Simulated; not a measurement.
Results of a calculation; reference values are marked as such.
He II, configuration 1s1.

Code: a radial shooting solver on a logarithmic mesh with Libxc functionals. Model: non-relativistic Kohn-Sham, exchange-only LDA, spin-polarised, spherical densities, point nucleus; open shells are filled with parallel spins first.

Energy parts (hartree):
total: -1.91259
kinetic: 1.91259
electron-nucleus: -3.91105
Hartree: 0.60731
exchange: -0.52143

Orbitals (lengths in bohr, moments of r in powers of bohr; <r^-3> diverges for s and p1/2):
| orbital | occ. | eigenvalue (hartree) | <r^4> | <r^2> | <r^-3> |
|---|---|---|---|---|---|
| 1s up | 1 | -1.47909 | 1.677 | 0.8068 | - |

The highest occupied level is 1s up at -40.248 eV. The electron density at the nucleus is 2.455 e/bohr^3. The spin density at the nucleus is 2.455 e/bohr^3 (1s 2.455), a Fermi contact field of 129 T.

Time and hardware: the run behind this took 0.03 s on one thread (processor not recorded).
